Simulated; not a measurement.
All-electron atom: neutral berkelium in [Rn] 5f9 7s2 (the NIST ground configuration). All-electron calculation, scalar-relativistic Kohn-Sham, PBE, spin-unpolarised, spherical densities, point nucleus; hard spherical wall at 15 bohr. Program: a radial shooting solver on a logarithmic mesh with Libxc functionals.

Normalised radial functions P(r) = r R(r), r in bohr:

```
   r/bohr * 7p (the largest magnitude, 0.439, reaches the edge; | marks zero)
0.0007202                             *
0.0009998                             *
 0.001377                             *
 0.001911                             *
 0.002653                             *
 0.003683                             *
 0.005072                             *
 0.007041                             |*
 0.009775                             |*
  0.01357                             |*
  0.01869                             | *
  0.02594                             | *
  0.03601                             | *
  0.04999                             |*
  0.06884                            *|
  0.09556                          *  |
   0.1327                           * |
   0.1842                             | *
   0.2536                             |   *
   0.3521                             *
   0.4887                       *     |
   0.6784                         *   |
   0.9418                             |    *
    1.297                             |          *
      1.8                             |    *
    2.499                     *       |
     3.47        *                    |
    4.778  *                          |
    6.633     *                       |
    9.208              *              |
    12.78                        *    |
```

7p (empty): eigenvalue -0.865 eV, 5 radial nodes at r = 0.0554, 0.157, 0.358, 0.789, 2.08 bohr, <r> = 6.11 bohr, 90 % of the charge inside 9.13 bohr.

Cost: the calculation behind this took 0.28 s of wall time on one thread (processor not recorded).
